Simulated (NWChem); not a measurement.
|  | SMILES | formula | geometry optimised at |
|---|---|---|---|
| A | [F][Y]([F])[Cl] | YClF2 | PBE0/def2-SVP |
| B | FB(F)Cl | BClF2 | PBE0/def2-SVP |
| C | [BiH3] | BiH3 | PBE0/def2-SVP |
| D | [F][Hf]([F])([F])[F] | HfF4 | PBE0/def2-SVP |

Task: Rank by vertical ionisation energy (ΔSCF), lowest first, as NWChem gives it at PBE/def2-SVP; def2 core potentials past Kr.

Result: C (9.94 eV), A (11.08 eV), B (12.37 eV), D (13.36 eV)
